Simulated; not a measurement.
Starting geometry of a relaxation: Ge4, start arrangement: tetrahedron.

```xyz
4

Ge     0.0000     0.0000     1.5286
Ge     1.4527     0.0000    -0.5095
Ge    -0.7264     1.2581    -0.5095
Ge    -0.7264    -1.2581    -0.5095
```
Charge 0, spin multiplicity 1.

Q: What does the optimisation end at, by PBE-D3(BJ)/def2-TZVP, restricted as run?

A: After 4 energy evaluations the energy has fallen by 8.15 kcal/mol and the network of the start is kept, and the end is three-dimensional, 6 bonds (4 Ge with 3 neighbours), SMILES [Ge]12=[Ge]3[Ge]1=[Ge]23. The end point (Td): minimum.

Final geometry:
Bonds (Å): Ge1–Ge2 2.669, Ge1–Ge3 2.669, Ge1–Ge4 2.669, Ge2–Ge3 2.669, Ge2–Ge4 2.669, Ge3–Ge4 2.669; angles (°): Ge2–Ge1–Ge3 60.0, Ge2–Ge1–Ge4 60.0, Ge3–Ge1–Ge4 60.0, Ge1–Ge2–Ge3 60.0, Ge1–Ge2–Ge4 60.0, Ge3–Ge2–Ge4 60.0, Ge1–Ge3–Ge2 60.0, Ge1–Ge3–Ge4 60.0, Ge2–Ge3–Ge4 60.0, Ge1–Ge4–Ge2 60.0, Ge1–Ge4–Ge3 60.0, Ge2–Ge4–Ge3 60.0.

Another start of this set ends 40.3 kcal/mol lower at this level (planar, 5 bonds (2 Ge with 2 neighbours, 2 Ge with 3 neighbours); D2h). The multiplicity was held at 1; other spin states were not compared, and one may lie lower. Bonds are judged by distance (1.2 times the sum of covalent radii, 1.32 for bridging hydrogen, 1.5 where pieces are held stiffly; atoms across a flat four-ring of two O, N, S or halogen bridges, and doubly bridged s-block atoms, are not joined).
